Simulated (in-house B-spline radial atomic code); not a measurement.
What moves the levels of Rn II (Rn+) ([Xe] 4f14 5d10 6s2 6p5)? Method: Dirac-Hartree-Fock, average of the jj configuration, Fermi nucleus of rms radius 5.5521 fm. Calculated with an all-electron radial atomic-structure program (B-spline basis).

Baseline run (computed): total energy -23601.8618 hartree, 1s1/2 at -3641.585 hartree, 6p3/2 at -18.774 eV with <r> = 2.441 bohr.

Changing the nucleus:

```json
{"nucleus": "Fermi nucleus of rms radius 5.5568 fm, A = 204", "ΔE (eV)": "0.318"}
{"nucleus": "Fermi nucleus of rms radius 5.5569 fm, A = 205", "ΔE (eV)": "0.325"}
{"nucleus": "Fermi nucleus of rms radius 5.564 fm, A = 206", "ΔE (eV)": "0.807"}
{"nucleus": "Fermi nucleus of rms radius 5.5652 fm, A = 207", "ΔE (eV)": "0.888"}
{"nucleus": "Fermi nucleus of rms radius 5.5725 fm, A = 208", "ΔE (eV)": "1.38"}
{"nucleus": "Fermi nucleus of rms radius 5.5743 fm, A = 209", "ΔE (eV)": "1.51"}
{"nucleus": "Fermi nucleus of rms radius 5.5813 fm, A = 210", "ΔE (eV)": "1.98"}
{"nucleus": "Fermi nucleus of rms radius 5.585 fm, A = 211", "ΔE (eV)": "2.23"}
{"nucleus": "Fermi nucleus of rms radius 5.5915 fm, A = 212", "ΔE (eV)": "2.67"}
{"nucleus": "Fermi nucleus of rms radius 5.654 fm, A = 218", "ΔE (eV)": "6.94"}
{"nucleus": "Fermi nucleus of rms radius 5.6648 fm, A = 219", "ΔE (eV)": "7.67"}
{"nucleus": "Fermi nucleus of rms radius 5.6731 fm, A = 220", "ΔE (eV)": "8.24"}
{"nucleus": "Fermi nucleus of rms radius 5.6834 fm, A = 221", "ΔE (eV)": "8.95"}
{"nucleus": "Fermi nucleus of rms radius 5.6915 fm, A = 222", "ΔE (eV)": "9.5"}
```

A larger nucleus binds the electrons less, roughly as the density at the nucleus times the change of the nuclear <r²>. The reference is A = 202.

Run times: 15 timed runs behind this took 1.9 to 3.1 s of wall time each (median 2.2 s), on one thread (processor not recorded).
